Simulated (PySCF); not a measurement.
# How methods differ on the ionisation energy of Fm⁹⁸⁺

Fm⁹⁸⁺ 1s2 (1S) → Fm⁹⁹⁺ 1s1 (2S), as a difference of total energies. All numbers are calculated (PySCF 2.14, the spin-free X2C one-electron Hamiltonian (Gaussian nucleus), in an uncontracted even-tempered set (16 s from 400 bohr⁻², ratio 2.2; 7 p from 600 bohr⁻², ratio 2.4; 4 d from 1800 bohr⁻², ratio 2.4; 3 f from 2700 bohr⁻², ratio 2.4; 3 g from 4000 bohr⁻², ratio 2.4)). Correlated levels: nothing frozen; virtual orbitals above 40 to 60 times the deepest correlated orbital energy dropped. The calculations carry no spin-orbit coupling.

| method | ionisation energy (eV) |
| --- | --- |
| UHF | 158703.0 |
| MP2 (all electrons) | 158706.1 |
| SCS-MP2 (all electrons) | 158706.8 |
| CCSD (all electrons) | 158706.2 |

**Question.** How much does correlation contribute at MP2 (all electrons)?

**Answer.** 158706.1 − (158703.0) = 3.1 eV, measured against UHF.

For this ion Breit and QED terms and the two-electron picture change, all absent here, outweigh the differences among the correlated methods.

With two correlated electrons CCSD is exact in that space.

For comparison: 158171 ± 6 eV (theoretical estimate listed by NIST; NIST Atomic Spectra Database, ionization energies).
